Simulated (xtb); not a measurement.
A geometry relaxed with GFN2-xTB run with xtb 6.7.1, charge 0, multiplicity 1:

```xyz
6

N      2.4831    -0.6233     0.4734
C      1.5754     0.0516     0.2609
Ge     0.0871     1.3425    -0.0946
N     -1.1132     0.0186    -0.2984
H     -0.9457    -0.9748    -0.2285
H     -2.0868     0.1855    -0.5073
```

Question: Write the SMILES and the bond lengths and angles.

Answer: `N#[C][Ge][NH2]`
Bonds (Å): N1–C2 1.151, C2–Ge3 2.002, Ge3–N4 1.799, N4–H5 1.010, N4–H6 1.010. Angles (°): N1–C2–Ge3 175.7, C2–Ge3–N4 92.4, Ge3–N4–H5 127.3, Ge3–N4–H6 123.0, H5–N4–H6 109.7.
